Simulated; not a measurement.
Species: C₂H₄N₂, SMILES `CNC#N` with one electron removed (charge 1, multiplicity 2), formula C$_{2}$H$_{4}$N$_{2}$.

Task: How many basis functions does frozen-core CCSD(T)/cc-pVTZ // B3LYP-D3(BJ)/def2-TZVP use, how many core orbitals are frozen, and how many electrons are correlated?

Result: 176 basis functions and 4 frozen orbitals, which leaves 21 correlated electrons. Core time is of the order of minutes.
